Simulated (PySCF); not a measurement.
A GIAO shielding run with PySCF (density fitting, non-relativistic, gas phase) on SMILES N(C)(C)[SiH2][SeH], C$_{2}$H$_{9}$NSeSi:

```
$ OMP_NUM_THREADS=1 python probes_run.py task.json out

{"job": {"kind": "nmr", "xc": "wB97X-D", "basis": "pcSseg-1", "pop": false}, "charge": 0, "multiplicity": 1}
C     -1.554138    -0.582447     0.765901
N     -0.382208     0.172943     0.402192
C     -0.579485     1.599716     0.340666
Si     1.067459    -0.567414    -0.171815
Se     2.886673     0.401641     0.838591
H     -1.954251    -0.246957     1.741213
H     -2.370586    -0.481355     0.023593
H     -1.315245    -1.652633     0.853051
H     -1.251628     1.900977    -0.487200
H     -1.022884     1.975512     1.281193
H      0.383870     2.115034     0.206535
H      1.340857    -0.425335    -1.638719
H      0.947799    -2.011097     0.179804
H      3.559332     0.664270    -0.441345
```

Hardware: 1 thread of an Intel Xeon Platinum 8259CL, shared host.

Task: How large is the calculation?

Result: 76 electrons, 161 basis functions and 924 auxiliary functions.

Task: How long does it take, and how much memory does it need?

Result: 30 s of wall time, with 11 SCF cycles and 6 response iterations; peak memory 0.92 GiB. Times on a shared host scatter by some tens of per cent.

Task: And these other runs on the same molecule and hardware: GIAO shielding at B3LYP/pcSseg-1; GIAO shielding at B97-D/pcSseg-1; GIAO shielding at BLYP/pcSseg-1; GIAO shielding at BP86/pcSseg-1; GIAO shielding at HF/pcSseg-1; GIAO shielding at KT2/pcSseg-1?

Result: B3LYP/pcSseg-1: 161 functions, 23 s; B97-D/pcSseg-1: 161 functions, 34 s; BLYP/pcSseg-1: 161 functions, 34 s; BP86/pcSseg-1: 161 functions, 34 s; HF/pcSseg-1: 161 functions, 12 s; KT2/pcSseg-1: 161 functions, 35 s.
